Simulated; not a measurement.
C2H5AlO, SMILES `C=C[O][AlH2]`, charge 0, multiplicity 1.

Task: Give a relaxed structure at PBE0-D4/def2-TZVP. (An estimate is asked.)

Result: the program gave:
Z-matrix (Å, degrees):
```
C
C 1 1.326
H 1 1.081 2 119.7
H 1 1.083 2 121.3 3 -180.0
O 2 1.345 1 123.4 3 180.0
H 2 1.091 1 120.9 3 -0.0
Al 5 1.700 2 134.4 1 179.7
H 7 1.573 5 115.6 2 180.0
H 7 1.581 5 118.1 2 -0.0
```
Point group Cs.
This is one stationary point; other conformers may exist.

Wall-clock time of a run on this molecule: PBE0-D4/def2-TZVP vibrational analysis, 2.1 min. It ran on 2 threads of Arm Neoverse V1. Shared host; development build.
